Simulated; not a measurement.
A structure relaxed at PBE-D4/def2-SVP, charge 0, sextet:

```xyz
45

Mn    0.0031    0.0038    0.0155
N     0.2125   -1.9443    0.6585
C     1.5624   -2.4807    0.7167
C    -0.8224   -2.7163    1.0129
C    -0.5608   -4.1390    1.4694
C    -2.1788   -2.2952    0.9975
C    -2.7513   -1.0464    0.6362
C    -4.2610   -0.9396    0.7381
N    -2.0492    0.0140    0.2183
C    -2.7422    1.2447   -0.1257
H     1.8643   -2.7927    1.7443
H     2.2808   -1.7031    0.3870
H     1.7095   -3.3668    0.0552
H    -0.0471   -4.7262    0.6787
H     0.1082   -4.1596    2.3559
H    -1.4984   -4.6608    1.7326
H    -2.9015   -3.0576    1.3183
H    -4.7128   -1.8835    1.0925
H    -4.7126   -0.6865   -0.2447
H    -4.5600   -0.1285    1.4357
H    -3.3111    1.6793    0.7298
H    -3.4679    1.1178   -0.9634
H    -2.0021    2.0052   -0.4469
N     0.7456    0.4930   -1.8458
C     0.2609   -0.2825   -2.9758
C     1.6311    1.4762   -2.0485
C     2.1098    1.7605   -3.4595
C     2.1685    2.2952   -1.0198
C     1.9332    2.2874    0.3809
C     2.6932    3.3131    1.2001
N     1.1004    1.4433    1.0028
C     0.9425    1.5228    2.4458
H    -0.2643    0.3389   -3.7389
H    -0.4639   -1.0408   -2.6165
H     1.0727   -0.8301   -3.5101
H     2.5899    0.8653   -3.9087
H     1.2609    2.0251   -4.1253
H     2.8381    2.5911   -3.4826
H     2.8829    3.0560   -1.3626
H     3.3335    3.9493    0.5628
H     3.3390    2.8216    1.9587
H     1.9992    3.9726    1.7631
H     0.5414    2.5060    2.7877
H     1.8959    1.3541    2.9996
H     0.2279    0.7438    2.7803
```

(1) Give its formula, name or SMILES.

(2) Summarise the bond lengths by kind (pairs closer than 1.2 times the sum of covalent radii, bridged metal pairs left out).

Results:

(1) Mn(nacnacMe)2 (C₁₄H₂₆MnN₄).

(2) 8 × C–C 1.42 to 1.52 Å; 8 × C–N 1.34 to 1.45 Å; 4 × Mn–N 2.06 Å; 26 × C–H 1.10 to 1.12 Å. The metal has 4 neighbours: N 2.06 Å, N 2.06 Å, N 2.06 Å, N 2.06 Å.

Single mean-field runs in def2-SVP are fitted with def2-universal-jkfit.

The PBE-D4/def2-SVP relaxation behind this (45 atoms in its input) took 20 s on one NVIDIA H100 GPU, with 2 threads of AMD EPYC 7R13. The command was `dft run in.yaml --threads 2 --pin off --events-out ev --progress --plain --max-ram 22528MiB --backend cuda --devices 0, --max-vram 18GiB`. The host and GPU were shared, so the time is rough. The program was a development build.
